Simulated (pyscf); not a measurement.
Structures and frequencies: ωB97X-D3(BJ)/def2-SVP in PySCF.

SMILES: [CH3][Ga]([NH2])[Sb]([CH3])[CH3]
```xyz
17

C      0.9710     0.3008    -1.6422
Ga    -0.6061     1.3008    -1.0096
N     -0.8124     3.0036    -1.6201
Sb    -2.2845     0.3863     0.7179
C     -0.9461     0.9243     2.3498
C     -1.5225    -1.6404     0.5480
H      0.6634    -0.6357    -2.1353
H      1.5757     0.8862    -2.3523
H      1.6118     0.0221    -0.7893
H     -1.5892     3.6095    -1.3816
H     -0.1641     3.4683    -2.2468
H     -1.2894     0.4290     3.2699
H     -0.9696     2.0124     2.5097
H      0.0885     0.6131     2.1432
H     -0.4231    -1.6509     0.5290
H     -1.8994    -2.1025    -0.3767
H     -1.8747    -2.2361     1.4029
```

Task: How much does it cost (ΔH, 298 K, ωB97M-D3(BJ)/def2-TZVP) to split H₃C–Ga(NH₂)–Sb(CH₃)–CH₃ at its Ga–Sb bond into [H₃C–Ga–NH₂]• + H₃C–Sb•–CH₃?

Result: Ga–Sb to [H₃C–Ga–NH₂]• + H₃C–Sb•–CH₃: 214.9 kJ/mol. The 7 functionals that were run give +188.3 (M06-2X) to +258.5 kJ/mol (ωB97X-D3(BJ)/def2-TZVP). The radicals are drawn with the spin at the cut bond; how far it spreads was not checked. Other isomers of [H₃C–Ga–NH₂]•, H₃C–Sb•–CH₃ were not searched in full and may lie lower. Elements up to Kr have no core potential and no relativistic terms here. Elements past Kr carry the def2 core potentials, without spin-orbit coupling.
